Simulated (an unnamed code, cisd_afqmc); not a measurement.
Species: BH₃S, charge 0, singlet. BH3S (SMILES SB).
B3LYP-D3(BJ)/def2-TZVP minimum from the unnamed code:
```
B
H 1 1.1856
H 1 1.1871 2 122.72
S 1 1.7712 2 121.49 3 -180.00
H 4 1.3453 1 99.53 2 0.00
```

Wanted: enthalpy of formation at 298 K (by atomisation, with harmonic B3LYP-D3(BJ) thermal terms and the atoms' measured values of the G2/97 table; no spin-orbit terms), in kJ/mol. UHF or UKS for unpaired electrons; spin-orbit terms are left out. Correlated methods leave the cores frozen. Rows without X2C or -DK are non-relativistic. The Monte Carlo rows (phaseless AFQMC, CISD trial, step 0.005/hartree) carry one-sigma bars that omit the constraint's bias. Outlying blocks are dropped, and bars are widened where a walk drifts. Over all cases where full CI ran beside it in this data, AFQMC minus full CI had a median of +0.1 mEh and passed +0.4 mEh in a tenth of the cases. CBS(X,Y): correlation extrapolated as X^-3, Hartree-Fock from the larger set (Q,5: extrapolated as (X+1)exp(-9√X)). A bracket is a step between two methods taken in the basis named. The functionals are non-relativistic, so their misses hold any scalar relativity. 'core' is core correlation in cc-pwCVTZ (1s frozen past Ne), 'X2C' scalar relativity in cc-pVTZ-DK, both at CCSD(T). For partners of very few electrons the exact lower level stands in for a higher one.

```tsv
level	program	enthalpy of formation at 298 K (kJ/mol)	difference against the last row
HF/cc-pV(5+d)Z	unnamed code	349.4	358.9
B3LYP/def2-TZVPD	unnamed code	-7.2	2.3
CAM-B3LYP/def2-TZVPD	unnamed code	-11.2	-1.7
MP2/cc-pV(D+d)Z	unnamed code	95.3	104.8
MP2/cc-pV(5+d)Z	unnamed code	-8.5	1.0
CCSD/cc-pV(5+d)Z	unnamed code	23.2	32.7
CCSD(T)/cc-pV(D+d)Z	unnamed code	100.8	110.3
CCSDT(Q)/cc-pV(D+d)Z	unnamed code	99.3	108.8
CCSDT(Q)/cc-pV(T+d)Z	unnamed code	31.3	40.8
CCSDTQ/cc-pV(D+d)Z	unnamed code	99.4	108.9
AFQMC/CISD/cc-pV(D+d)Z	cisd_afqmc	99.6 ± 1.2	109.1
CCSD(T)/CBS(cc-pV(Q+d)Z,cc-pV(5+d)Z) + [CCSDT(Q) - CCSD(T)]/cc-pV(T+d)Z + core + X2C	unnamed code	-9.6	-0.1
CCSD(T)/CBS(cc-pV(Q+d)Z,cc-pV(5+d)Z) + [CCSDT(Q) - CCSD(T)]/cc-pV(T+d)Z + [CCSDTQ - CCSDT(Q)]/cc-pV(D+d)Z + core + X2C	unnamed code	-9.5	0.0
```
